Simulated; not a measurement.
Cost and result up the ladder for CoCp(1,7-C2B9H11) (C₇H₁₆B₉Co) (33 atoms). Charge 0, multiplicity 1. Geometry: r2SCAN-D4/def2-SVP.

```xyz
33

B    -1.243   -0.549   -2.402
B     0.466   -0.042   -2.317
B    -0.014   -1.639   -1.703
B    -2.101    0.233   -1.036
B     1.130   -0.640   -0.780
B    -1.600   -1.476   -0.933
B    -0.920    1.234   -0.148
B    -1.413   -0.404    0.482
B    -0.823    1.106   -1.925
C     0.172    1.027    2.786
C     1.209    1.728    2.098
C     2.265    0.801    1.814
C     1.874   -0.473    2.308
C     0.575   -0.338    2.899
C    -0.168   -1.454   -0.020
C     0.558    0.964   -0.949
Co    0.491    0.212    0.936
H    -0.787    1.442    3.097
H     1.178    2.776    1.800
H     3.176    1.019    1.256
H     2.432   -1.403    2.194
H    -0.025   -1.145    3.320
H     0.042   -2.360    0.554
H     1.285    1.776   -1.036
H    -1.774   -0.793   -3.450
H     1.215    0.141   -3.235
H     0.366   -2.686   -2.149
H    -3.256    0.555   -1.101
H     2.285   -0.961   -0.714
H    -2.335   -2.421   -0.844
H    -1.201    2.304    0.325
H    -2.084   -0.633    1.454
H    -0.976    2.099   -2.581
```

The program on 2 threads of AMD EPYC 7R13 on a shared host and a share (18 GiB) of an NVIDIA H100 80GB HBM3. Times are rough, and most runs start from the orbitals of an earlier one. No level here is sound enough to serve as a yardstick. Binding counts from free atoms at the same level (B doublet, C triplet, Co quartet, H doublet; other spins of the atoms weren't run), without zero-point energy or a counterpoise term.

Single mean-field runs in def2-TZVP are fitted with def2-universal-jkfit. No other spin state of charge 0 was run.

Run but left out: HF/STO-3G, HF/def2-TZVP (restricted singlet, unstable in another Hartree–Fock run and untested here); CCSD(T)/def2-SVP (restricted singlet, unstable towards broken spin symmetry).

```
                         level  functions  wall time  binding energy per atom (eV)                        remarks
              PBE0-D4/def2-SVP        335      4.2 s                          4.75  restricted SCF unstable in HF
               PBE-D4/def2-SVP        335      6.5 s                          4.86  restricted SCF unstable in HF
             PBE0-D4/def2-TZVP        637        8 s                          4.67  restricted SCF unstable in HF
PBE-D4/def2-TZVP (with forces)        637        9 s                          4.76  restricted SCF unstable in HF
           r2SCAN-D4/def2-TZVP        637        9 s                          4.66  restricted SCF unstable in HF
```
